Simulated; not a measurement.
Gas-phase electronic energies from the program, PBE0-D4/def2-TZVP geometries. CBS: MP2 limit from def2 TZ/QZ plus the TZ coupled-cluster correction, frozen cores. DFT in def2-TZVPP. def2 core potentials past Kr. For Ge, I, Sn outer-core shells are correlated without core-valence functions, which leaves a few kJ/mol of doubt a bond. Scalar relativity is left out up to krypton. Each species was taken in one conformer, which may not be the lowest.

Consider the substitution at a C–Sn bond: `[CH3][Sn]([F])([F])[I]` + `C[O][GeH]([OH])[OH]` → `C[O][GeH]([OH])[O]C` + `[F][SnH]([F])[I]`.

```
                 species  B2PLYP energy (Eh)
`[CH3][Sn]([F])([F])[I]`          -751.32207
   `C[O][GeH]([OH])[OH]`         -2344.03272
   `C[O][GeH]([OH])[O]C`         -2383.30136
      `[F][SnH]([F])[I]`          -712.01376
```

Work out ΔE.

ΔE = (-2383.30136) + (-712.01376) − (-751.32207) − (-2344.03272) = 0.03967 Eh = +24.9 kcal/mol. CCSD(T)/CBS gives +26.3 kcal/mol.

Largest T1 diagnostic among the species: 0.013.

In def2-TZVPP, CCSD(T) changes the Hartree–Fock value by +3.3 kcal/mol (the triples alone add +0.3 kcal/mol) and MP2 changes it by +5.8 kcal/mol.

Wall times of runs on species here: CCSD(T)/def2-TZVPP single point (4 runs), 2.4 s to 6.3 min each. They ran on 2 to 4 threads of various AMD EPYC and Arm Neoverse processors, plus one NVIDIA H100 GPU for 2 of the runs. Shared hosts and GPUs; development build.
